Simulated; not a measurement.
CH9NOSi2, SMILES `CN([SiH3])[SiH2]O`, relaxed with RKS PBE0-D4/def2-TZVP in the Gaussian-basis code of the program from a GFN2-xTB geometry. The force threshold is 0.005 eV/Å; the program also tests the step.

The species carries charge 0 and has multiplicity 1.

Start:

```xyz
14

C    -0.376    0.342    1.609
N    -0.120   -0.033    0.232
Si   -1.495    0.001   -0.825
Si    1.550   -0.018   -0.253
O     1.735   -0.625   -1.742
H     0.403   -0.056    2.258
H    -1.337   -0.053    1.936
H    -0.395    1.429    1.732
H    -2.006    1.365   -1.019
H    -1.089   -0.584   -2.099
H    -2.524   -0.822   -0.177
H     2.110    1.320   -0.411
H     2.247   -0.832    0.747
H     1.297   -1.435   -1.988
```

Question: By how much does the energy fall, and how many steps does the optimiser take? (Best estimate.)

Answer: Computed: 3.26 kcal/mol, in 38 steps, 4 of them rejected.

Question: Which bonds change most? (Best estimate.)

Answer: the program gave: Si4–O5 from 1.619 to 1.648 Å; Si4–H13 from 1.466 to 1.489 Å; Si3–H10 from 1.460 to 1.483 Å; Si3–H11 from 1.469 to 1.491 Å.

Question: Give the relaxed structure. (Estimate.)

Answer: Computed: 
```xyz
14

C    -0.372   -0.043    1.522
N    -0.129    0.234    0.109
Si   -1.524    0.619   -0.840
Si    1.439   -0.028   -0.546
O     1.772   -1.567   -1.029
H     0.568   -0.041    2.081
H    -0.855   -1.014    1.680
H    -1.013    0.724    1.968
H    -2.204    1.816   -0.272
H    -1.087    0.882   -2.232
H    -2.516   -0.494   -0.831
H     1.570    0.779   -1.777
H     2.400    0.357    0.524
H     1.951   -2.225   -0.357
```

Wall-clock time of a run on this molecule (14 atoms): PBE0-D4/def2-TZVP relaxation, 1.9 min. It ran on one NVIDIA H100 GPU, with 2 threads of AMD EPYC 7R13. The host and GPU were shared, and the program was a development build.
